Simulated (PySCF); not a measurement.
Isomers of C6H9N3O.

All values: PBE0/pcSseg-1 (PySCF) at GFN2-xTB geometries, gas phase, one conformer each.

Question: Rank by dipole moment, highest first.
A. `[CH3:1][CH2:2][c:3]1[nH:4][n:5][n:6][c:7]1[C:8]([CH3:9])=[O:10]` with C1–C2–C3–N4 95°, N6–C7–C8–C9 2°
B. `[CH2:1]=[CH:2][n:3]1[n:4][n:5][c:6]([CH3:7])[c:8]1[O:9][CH3:10]` with C1–C2–N3–N4 0°, C6–C8–O9–C10 0°
C. `[CH2:1]=[CH:2][c:3]1[c:4]([O:5][CH3:6])[n:7][n:8][n:9]1[CH3:10]` with C1–C2–C3–C4 0°, C3–C4–O5–C6 180°
D. `[CH3:1][CH2:2][n:3]1[n:4][n:5][cH:6][c:7]1[C:8]([CH3:9])=[O:10]` with C1–C2–N3–N4 96°, C6–C7–C8–C9 2°
E. `[CH3:1][C:2](=[O:3])[c:4]1[n:5][n:6][c:7]([CH3:8])[n:9]1[CH3:10]` with C1–C2–C4–N5 -7°
F. `[CH3:1][CH:2]([CH3:3])[n:4]1[n:5][n:6][cH:7][c:8]1[CH:9]=[O:10]` with C1–C2–N4–N5 35°, C7–C8–C9–O10 177°

Answer: B (4.85 D), E (3.75 D), A (3.56 D), C (2.64 D), D (2.39 D), F (1.43 D).

Question: Rank by the lowest IAO charge on any atom, highest value first.
A. `[CH2:1]=[CH:2][n:3]1[n:4][n:5][c:6]([CH3:7])[c:8]1[O:9][CH3:10]` with C1–C2–N3–N4 0°, C6–C8–O9–C10 0°
B. `[CH3:1][C:2](=[O:3])[c:4]1[n:5][n:6]([CH3:7])[n:8][c:9]1[CH3:10]` with C1–C2–C4–N5 -1°
C. `[CH2:1]=[CH:2][CH2:3][n:4]1[n:5][cH:6][c:7]([O:8][CH3:9])[n:10]1` with C1–C2–C3–N4 125°, C2–C3–N4–N5 79°, C6–C7–O8–C9 179°

Answer: C (-0.325 e), A (-0.432 e), B (-0.477 e).

Question: Rank by the lowest Hirshfeld charge on any atom, lowest value first.
A. `[CH3:1][CH:2]([CH3:3])[n:4]1[n:5][n:6][cH:7][c:8]1[CH:9]=[O:10]` with C1–C2–N4–N5 35°, C7–C8–C9–O10 177°
B. `[CH3:1][C:2](=[O:3])[c:4]1[n:5][n:6][c:7]([CH3:8])[n:9]1[CH3:10]` with C1–C2–C4–N5 -7°
C. `[CH3:1][C:2](=[O:3])[c:4]1[n:5][n:6][n:7]([CH3:8])[c:9]1[CH3:10]` with C1–C2–C4–N5 -4°
D. `[CH2:1]=[CH:2][CH2:3][n:4]1[n:5][cH:6][c:7]([O:8][CH3:9])[n:10]1` with C1–C2–C3–N4 125°, C2–C3–N4–N5 79°, C6–C7–O8–C9 179°
E. `[CH2:1]=[CH:2][n:3]1[n:4][n:5][c:6]([O:7][CH3:8])[c:9]1[CH3:10]` with C1–C2–N3–N4 0°, N5–C6–O7–C8 0°
F. `[CH2:1]=[CH:2][n:3]1[n:4][n:5][c:6]([CH3:7])[c:8]1[O:9][CH3:10]` with C1–C2–N3–N4 0°, C6–C8–O9–C10 0°

Answer: C (-0.240 e), B (-0.229 e), A (-0.214 e), D (-0.156 e), E (-0.146 e), F (-0.134 e).

All values together:

```json
{"SMILES": "C=Cn1nnc(OC)c1C", "μ (D)": "2.98", "HOMO (eV)": "-6.32", "LUMO (eV)": "-1.10", "lowest IAO charge (e)": "-0.438 (C)", "highest IAO charge (e)": "+0.225 (C)", "lowest Hirshfeld charge (e)": "-0.146 (N)", "highest Hirshfeld charge (e)": "+0.074 (C)"}
{"SMILES": "CC(=O)c1nnn(C)c1C", "μ (D)": "4.26", "HOMO (eV)": "-7.30", "LUMO (eV)": "-1.12", "lowest IAO charge (e)": "-0.477 (C)", "highest IAO charge (e)": "+0.379 (C)", "lowest Hirshfeld charge (e)": "-0.240 (O)", "highest Hirshfeld charge (e)": "+0.155 (C)"}
{"SMILES": "C=Cc1c(OC)nnn1C", "μ (D)": "2.64", "HOMO (eV)": "-6.15", "LUMO (eV)": "-0.94", "lowest IAO charge (e)": "-0.328 (O)", "highest IAO charge (e)": "+0.241 (C)", "lowest Hirshfeld charge (e)": "-0.158 (N)", "highest Hirshfeld charge (e)": "+0.086 (C)"}
{"SMILES": "CCc1[nH]nnc1C(C)=O", "μ (D)": "3.56", "HOMO (eV)": "-7.42", "LUMO (eV)": "-1.21", "lowest IAO charge (e)": "-0.476 (C)", "highest IAO charge (e)": "+0.379 (C)", "lowest Hirshfeld charge (e)": "-0.236 (O)", "highest Hirshfeld charge (e)": "+0.170 (H)"}
{"SMILES": "C=CCn1ncc(OC)n1", "μ (D)": "1.72", "HOMO (eV)": "-6.66", "LUMO (eV)": "-0.16", "lowest IAO charge (e)": "-0.325 (O)", "highest IAO charge (e)": "+0.248 (C)", "lowest Hirshfeld charge (e)": "-0.156 (N)", "highest Hirshfeld charge (e)": "+0.089 (N/C)"}
{"SMILES": "C=Cn1nnc(C)c1OC", "μ (D)": "4.85", "HOMO (eV)": "-6.66", "LUMO (eV)": "-0.82", "lowest IAO charge (e)": "-0.432 (C)", "highest IAO charge (e)": "+0.217 (C)", "lowest Hirshfeld charge (e)": "-0.134 (N)", "highest Hirshfeld charge (e)": "+0.094 (C)"}
{"SMILES": "CCn1cnnc1C(C)=O", "μ (D)": "3.41", "HOMO (eV)": "-7.53", "LUMO (eV)": "-1.76", "lowest IAO charge (e)": "-0.474 (C)", "highest IAO charge (e)": "+0.372 (C)", "lowest Hirshfeld charge (e)": "-0.221 (O)", "highest Hirshfeld charge (e)": "+0.163 (C)"}
{"SMILES": "CC(=O)c1nnc(C)n1C", "μ (D)": "3.75", "HOMO (eV)": "-7.44", "LUMO (eV)": "-1.66", "lowest IAO charge (e)": "-0.476 (C)", "highest IAO charge (e)": "+0.371 (C)", "lowest Hirshfeld charge (e)": "-0.229 (O)", "highest Hirshfeld charge (e)": "+0.159 (C)"}
{"SMILES": "CC(=O)c1c(C)nnn1C", "μ (D)": "2.54", "HOMO (eV)": "-7.66", "LUMO (eV)": "-1.73", "lowest IAO charge (e)": "-0.471 (C)", "highest IAO charge (e)": "+0.367 (C)", "lowest Hirshfeld charge (e)": "-0.228 (O)", "highest Hirshfeld charge (e)": "+0.154 (C)"}
{"SMILES": "CCn1nncc1C(C)=O", "μ (D)": "2.39", "HOMO (eV)": "-7.87", "LUMO (eV)": "-1.91", "lowest IAO charge (e)": "-0.477 (C)", "highest IAO charge (e)": "+0.372 (C)", "lowest Hirshfeld charge (e)": "-0.217 (O)", "highest Hirshfeld charge (e)": "+0.161 (C)"}
{"SMILES": "CC(=O)c1nn(C)nc1C", "μ (D)": "3.48", "HOMO (eV)": "-7.37", "LUMO (eV)": "-1.31", "lowest IAO charge (e)": "-0.477 (C)", "highest IAO charge (e)": "+0.377 (C)", "lowest Hirshfeld charge (e)": "-0.233 (O)", "highest Hirshfeld charge (e)": "+0.156 (C)"}
{"SMILES": "CC(C)n1nncc1C=O", "μ (D)": "1.43", "HOMO (eV)": "-8.01", "LUMO (eV)": "-2.15", "lowest IAO charge (e)": "-0.425 (C)", "highest IAO charge (e)": "+0.235 (C)", "lowest Hirshfeld charge (e)": "-0.214 (O)", "highest Hirshfeld charge (e)": "+0.118 (C)"}
```

Conformers: `[CH2:1]=[CH:2][n:3]1[n:4][n:5][c:6]([O:7][CH3:8])[c:9]1[CH3:10]` with C1–C2–N3–N4 0°, N5–C6–O7–C8 0°; `[CH3:1][C:2](=[O:3])[c:4]1[n:5][n:6][n:7]([CH3:8])[c:9]1[CH3:10]` with C1–C2–C4–N5 -4°; `[CH2:1]=[CH:2][c:3]1[c:4]([O:5][CH3:6])[n:7][n:8][n:9]1[CH3:10]` with C1–C2–C3–C4 0°, C3–C4–O5–C6 180°; `[CH3:1][CH2:2][c:3]1[nH:4][n:5][n:6][c:7]1[C:8]([CH3:9])=[O:10]` with C1–C2–C3–N4 95°, N6–C7–C8–C9 2°; `[CH2:1]=[CH:2][CH2:3][n:4]1[n:5][cH:6][c:7]([O:8][CH3:9])[n:10]1` with C1–C2–C3–N4 125°, C2–C3–N4–N5 79°, C6–C7–O8–C9 179°; `[CH2:1]=[CH:2][n:3]1[n:4][n:5][c:6]([CH3:7])[c:8]1[O:9][CH3:10]` with C1–C2–N3–N4 0°, C6–C8–O9–C10 0°; `[CH3:1][CH2:2][n:3]1[cH:4][n:5][n:6][c:7]1[C:8]([CH3:9])=[O:10]` with C1–C2–N3–C4 95°, N6–C7–C8–C9 3°; `[CH3:1][C:2](=[O:3])[c:4]1[n:5][n:6][c:7]([CH3:8])[n:9]1[CH3:10]` with C1–C2–C4–N5 -7°; `[CH3:1][C:2](=[O:3])[c:4]1[c:5]([CH3:6])[n:7][n:8][n:9]1[CH3:10]` with C1–C2–C4–C5 0°; `[CH3:1][CH2:2][n:3]1[n:4][n:5][cH:6][c:7]1[C:8]([CH3:9])=[O:10]` with C1–C2–N3–N4 96°, C6–C7–C8–C9 2°; `[CH3:1][C:2](=[O:3])[c:4]1[n:5][n:6]([CH3:7])[n:8][c:9]1[CH3:10]` with C1–C2–C4–N5 -1°; `[CH3:1][CH:2]([CH3:3])[n:4]1[n:5][n:6][cH:7][c:8]1[CH:9]=[O:10]` with C1–C2–N4–N5 35°, C7–C8–C9–O10 177°.

Time and hardware: 12 timed runs behind this (PBE0/pcSseg-1 NMR shielding; inputs of 19 atoms) took 36 s to 2.4 min of wall time each (median 58 s), on one thread of Arm Neoverse V1 or Intel Xeon Platinum 8375C (where recorded). Some hosts were shared with other jobs.
